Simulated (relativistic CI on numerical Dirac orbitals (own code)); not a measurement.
## Sensitivity of the levels of Rg XLII to α and to the nuclear radius

Calculated at this level of theory: Dirac-Coulomb-Breit CI, orbitals from a KLI potential per configuration, derivatives by finite differences, unscaled Slater integrals, QED left out (own radial code, finite nucleus).

Configuration list (outside the closed core [Kr] 4d10 4f14 5s2): 5p6 5d2, 5p6 5d 5f, 5p5 5d3, 5p6 5f2, 5p6 5d 6s, 5p6 5f 6s, 5p6 5d 6p. Double excitations out of closed p, d and f shells are left out; levels of such configurations are missing from the list, as are those of other unlisted configurations, and high levels can miss mixing partners.

With x = (α/α₀)² − 1 an excitation energy changes as ω = ω₀ + qx; K = 2q/ω₀ is the relative enhancement. Terms are leading LS components, so labels can repeat. The field-shift factor is F = δν/δ⟨r²⟩ for the transition from the lowest level.

Lowest level 5p6 5d2 3F_2.

```csv
Level,ω₀ (cm⁻¹),q (cm⁻¹),K,F (GHz/fm²)
5p6 5d2 3P_0,58796,4229,0.144,5.41
5p6 5d2 3F_3,304510,320700,2.11,112
5p6 5d2 3P_2,330599,320100,1.94,116
5p6 5d2 3P_1,340194,321400,1.89,116
5p6 5d2 1G_4,343789,321900,1.87,116
5p6 5d2 3F_4,630984,640600,2.03,227
5p6 5d2 1D_2,650777,641800,1.97,232
5p6 5d2 1S_0,709303,639300,1.8,234
5p5 5d3 3D°_2,1308659,99540,0.152,240
5p5 5d3 5D°_1,1325875,108900,0.164,243
5p5 5d3 3P°_0,1331708,98440,0.148,241
5p5 5d3 3F°_3,1344679,98110,0.146,241
5p5 5d3 5F°_3,1581670,415900,0.526,351
```

At this charge energies of transitions that change n are usually good to better than 1 %, and those within a shell (Δn = 0) to a few per cent.
